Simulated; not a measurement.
A set of 12 reactions (redistribution), with CCSD(T)/CBS values in kJ/mol:

```csv
reaction,ΔE
`C[S][AlH][CH2]F` + `B[N]1[CH2][AlH]1` → `[BH2][AlH][S]C` + `FC[N]1[CH2][AlH]1`,162.2
`[F][Hf]([F])([Cl])[Cl]` + `[OH][In]([OH])[Cl]` → `[F][Hf]([Cl])([Cl])[Cl]` + `[OH][In]([OH])[F]`,77.1
`[CH3][Al]([NH2])[AlH2]` + `O[SiH]([SiH3])O[SiH3]` → `[CH3][Al]([NH2])[OH]` + `[AlH2][SiH]([SiH3])O[SiH3]`,-29.9
`B[SiH2][SbH][CH3]` + `C[SiH](F)S` → `B[SiH2][SiH](C)F` + `[CH3][SbH][SH]`,98.4
`C[O][In]([Cl])[Br]` + `[OH][Al]([OH])[SH]` → `C[O][In]([OH])[Br]` + `[OH][Al]([SH])[Cl]`,54.0
`C=C[B](C)[GaH][F]` + `[Cl][GaH2]` → `[F][GaH][GaH2]` + `C=CB(C)Cl`,-25.1
`FCBCl` + `C[O][Zr]([OH])([Cl])[c]1ccccc1` → `CB(Cl)CF` + `[OH][Zr]([OH])([Cl])[c]1ccccc1`,-103.4
`C[CH2][Al]([NH2])[F]` + `OCB(O)O` → `C[CH2][Al]([NH2])[OH]` + `OB(O)CF`,84.5
`CB(O)OCF` + `NC[SiH](N)F` → `CB(O)CN` + `N[SiH](F)OCF`,19.1
`OB(Br)Br` + `N[Si](N)(O)F` → `FB(Br)Br` + `N[Si](N)(O)O`,51.7
`N[SiH](N)[GeH3]` + `[AlH2][NH][SiH3]` → `N[SiH](N)N[SiH3]` + `[AlH2][GeH3]`,9.7
`NB(N)O[SiH3]` + `ClBBr` → `NB(Br)O[SiH3]` + `NBCl`,-61.6
```

Program: an electronic-structure code. Geometries: PBE0-D4/def2-TZVP. ΔE: electronic, gas phase. CCSD(T)/CBS adds triple-zeta CCSD(T) − MP2 to the extrapolated MP2 energy (def2 sets, frozen cores). This one scheme is used for every species. Functionals use def2-TZVPP. B3LYP here is the variant with VWN-RPA as its local correlation; programs differ in this. def2 core potentials past Kr. For Br, Ga, Ge, Hf, In, Sb, Zr outer-core shells are correlated without core-valence functions, which leaves a few kJ/mol of doubt a bond. Scalar relativity is left out up to krypton. Each species was taken in one conformer, which may not be the lowest. Close contacts that the SMILES don't draw, and that count in the energies: H···B 1.38 Å in `B[SiH2][SbH][CH3]`.

(1) Give the mean, mean absolute and largest difference (level minus CCSD(T)/CBS, kJ/mol) for: PBE-D4, r2SCAN-D4, PBE0-D4, B3LYP-D4, PBE, r2SCAN, PBE0, B3LYP, HF/def2-TZVPP, MP2/def2-TZVPP, SCS-MP2/def2-TZVPP, CCSD(T)/def2-TZVPP, HF/def2-QZVPP, MP2/def2-QZVPP. (Best estimate.)

The largest T1 diagnostic in the set is 0.017, for `[OH][In]([OH])[F]` (customary mark 0.02).

CCSD(T)/CBS is a level of theory with its own doubt, and the functionals carry their triple-zeta basis error, so these figures describe this set and don't rank the functionals.

Results:

(1) The calculation gave: 
```tsv
level	mean	mean absolute	largest
PBE-D4	0.7	4.3	13.8
r2SCAN-D4	0.5	2.9	9.4
PBE0-D4	0.5	2.9	8.2
B3LYP-D4	-0.5	4.8	-16.0
PBE	0.7	4.0	9.7
r2SCAN	0.5	2.9	8.8
PBE0	0.5	2.7	5.5
B3LYP	-0.5	5.4	-22.9
HF/def2-TZVPP	-4.4	13.0	-78.2
MP2/def2-TZVPP	1.9	2.9	17.5
SCS-MP2/def2-TZVPP	0.4	2.0	7.3
CCSD(T)/def2-TZVPP	0.2	2.1	5.6
HF/def2-QZVPP	-4.4	13.2	-79.1
MP2/def2-QZVPP	1.8	3.5	19.1
```

Wall times of runs on species here (4 to 20 atoms): PBE-D4/def2-TZVPP single point (48 runs), 0.5 to 7.5 s each on 2 to 4 threads, plus one NVIDIA H100 GPU for 3 of the runs; r2SCAN-D4/def2-TZVPP single point (48 runs), 1.2 to 13 s each on 2 to 4 threads, plus one NVIDIA H100 GPU for 3 of the runs; MP2/def2-QZVPP single point (45 runs), 4.2 to 47 s each on 2 to 4 threads, plus one NVIDIA H100 GPU for 6 of the runs; PBE0-D4/def2-TZVP vibrational analysis (36 runs), 6 s to 3.7 min each on 2 to 4 threads, plus one NVIDIA H100 GPU for 3 of the runs. They ran on various AMD EPYC, Arm Neoverse and Intel Xeon processors (where recorded). Some hosts and some GPUs were shared with other jobs. The program was a development build.
